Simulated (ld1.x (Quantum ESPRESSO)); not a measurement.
**Scattering properties, PAW potential for Es**

ld1.x (Quantum ESPRESSO) 7.5 input, shortened:

```
&input
   title='Es', zed=99., rel=1, dft='PBESOL', iswitch=3,
   config='[Rn] 5f11 6d0 7s2 7p0'
 /
 &inputp
   pseudotype=3, lpaw=.true., tm=.true., lloc=-1, rcloc=3.05,
   nlcc=.true., new_core_ps=.true., rcore=0.95,
   which_augfun='PSQ', rmatch_augfun_nc=.true.
 /
8
6S  1  0   2.00   0.00  1.65  1.90  0.0
7S  2  0   2.00   0.00  1.65  1.90  0.0
6P  2  1   6.00   0.00  2.55  3.40  0.0
7P  3  1   0.00   0.00  2.55  3.40  0.0
6D  3  2   0.00   0.00  3.45  4.75  0.0
6D  3  2   0.00   0.80  3.45  4.75  0.0
5F  4  3  11.00   0.00  1.50  1.70  0.0
5F  4  3   0.00   0.85  1.50  1.70  0.0
 &test
   configts(1)='5f11 6s2 6p6 6d0 7s2 7p0'
 /
```

The phase is arctan(r·u′/u) with u = r·R(r), unwrapped; energies in Ry, scanned from -6 to 5 Ry. A pole is an energy at which the radial function vanishes at the test radius. The pseudo phase is shifted by a multiple of π to meet the all-electron one at the reference energy, and phase errors are pseudo minus all-electron; the curves can meet again beyond the range given. Levels narrower than the energy grid can be missing from the lists of poles.

For each channel, where are the poles, and over which energies does the pseudopotential scatter like the atom?

```csv
channel,radius (bohr),reference energy (Ry),"poles, all-electron","poles, pseudo",unbroken range about the reference energy with phases within 0.05 rad,phase error 1 Ry above the reference energy (rad)
s,5.13,-0.30,"-0.10, 1.86, 4.95","-0.10, 1.85, 4.81",below 3.0,-0.009
p,5.13,-0.06,"0.50, 2.74","0.44, 1.68",below 0.6,-0.629
d,5.13,-0.05,"0.08, 1.53, 4.08","0.08, 1.48, 3.63",below 1.9,-0.002
f,5.13,-0.33,"1.23, 3.19","1.23, 3.21",below 4.2,+0.000
```

The ghost test of this file was not conclusive. Its overlap operator is not positive definite in a basis up to 400 Ry (lowest eigenvalue p -0.01), so the file is unfit for use: the generalised eigenproblem breaks down once the basis is large enough, and its test numbers describe a broken file.

Phases in the s channel:

```json
{"E (Ry)": "-6.00", "all-electron": "1.490", "pseudo": "1.490"}
{"E (Ry)": "-5.48", "all-electron": "1.486", "pseudo": "1.486"}
{"E (Ry)": "-4.96", "all-electron": "1.481", "pseudo": "1.481"}
{"E (Ry)": "-4.44", "all-electron": "1.475", "pseudo": "1.475"}
{"E (Ry)": "-3.92", "all-electron": "1.469", "pseudo": "1.469"}
{"E (Ry)": "-3.40", "all-electron": "1.460", "pseudo": "1.460"}
{"E (Ry)": "-2.88", "all-electron": "1.450", "pseudo": "1.450"}
{"E (Ry)": "-2.36", "all-electron": "1.435", "pseudo": "1.435"}
{"E (Ry)": "-1.84", "all-electron": "1.414", "pseudo": "1.414"}
{"E (Ry)": "-1.32", "all-electron": "1.375", "pseudo": "1.375"}
{"E (Ry)": "-0.80", "all-electron": "1.274", "pseudo": "1.274"}
{"E (Ry)": "-0.28", "all-electron": "-1.170", "pseudo": "-1.170"}
{"E (Ry)": "0.24", "all-electron": "-1.785", "pseudo": "-1.785"}
{"E (Ry)": "0.76", "all-electron": "-3.235", "pseudo": "-3.247"}
{"E (Ry)": "1.28", "all-electron": "-4.565", "pseudo": "-4.566"}
{"E (Ry)": "1.80", "all-electron": "-4.703", "pseudo": "-4.704"}
{"E (Ry)": "2.32", "all-electron": "-4.786", "pseudo": "-4.789"}
{"E (Ry)": "2.84", "all-electron": "-4.936", "pseudo": "-4.955"}
{"E (Ry)": "3.36", "all-electron": "-6.981", "pseudo": "-7.202"}
{"E (Ry)": "3.88", "all-electron": "-7.714", "pseudo": "-7.732"}
{"E (Ry)": "4.40", "all-electron": "-7.806", "pseudo": "-7.816"}
{"E (Ry)": "4.92", "all-electron": "-7.852", "pseudo": "-7.863"}
```

Run time: the run behind this took 2.3 s of wall time on one thread (processor not recorded).
